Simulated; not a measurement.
Co2(CO)8 unbridged (Co2C8O8). Charge 0, multiplicity 1. Geometry r2SCAN-D4/def2-SVP, basis def2-TZVP.

```xyz
18

C    -1.564   -1.055   -0.349
C    -0.639   -0.007   -2.649
C     0.617   -2.290   -1.335
C     1.552    0.222   -1.100
C    -0.727    1.774   -0.053
C     1.334    1.679    1.679
C    -1.310    0.617    2.306
C     0.735   -0.938    1.499
Co   -0.008   -0.636   -1.105
Co    0.007    0.637    1.104
O    -2.590   -1.388    0.052
O    -1.023    0.317   -3.680
O     0.997   -3.347   -1.567
O     2.581    0.729   -1.196
O    -1.210    2.582   -0.716
O     2.140    2.364    2.122
O    -2.108    0.660    3.129
O     1.216   -1.920    1.858
```

```tsv
run	HOMO (eV)	LUMO (eV)
A	-6.12	-3.81
B	-6.13	-3.57
C	-7.26	-2.53
D	-6.29	-3.78
```

Single mean-field runs in def2-TZVP are fitted with def2-universal-jkfit. No other spin state of charge 0 was run. Another isomer (singlet) lies 0.09 eV lower at PBE-D4/def2-TZVP; other spin states weren't run for this one.

Q: The runs used B97M-V, PBE, PBE0, r2SCAN. Estimate which is which.

A: A PBE (0 % exact exchange); B B97M-V (0 % exact exchange); C PBE0 (25 % exact exchange); D r2SCAN (0 % exact exchange). Exact exchange lowers occupied and raises empty levels; among semilocal functionals meta-GGAs tend to open the gap a little, and such runs are hard to tell apart. The gap grows from 2.31 eV (PBE) to 4.74 eV (PBE0). The restricted singlet is unstable towards broken spin symmetry in Hartree–Fock (as tested in another run); at PBE-D4/def2-TZVP, B97M-V/def2-TZVP, PBE0-D4/def2-TZVP, r2SCAN-D4/def2-TZVP this wasn't settled.

Wall time of the runs with 18 atoms in the input: PBE0-D4/def2-TZVP single point, 3.2 s; PBE-D4/def2-TZVP single point, 3.3 s; r2SCAN-D4/def2-TZVP single point, 3.7 s; B97M-V/def2-TZVP single point, 4.7 s. They ran on one NVIDIA H100 GPU, with 2 threads of AMD EPYC 7R13. Each time covers all that its run computed. The hosts and some GPUs were shared with other jobs. The program was a development build.
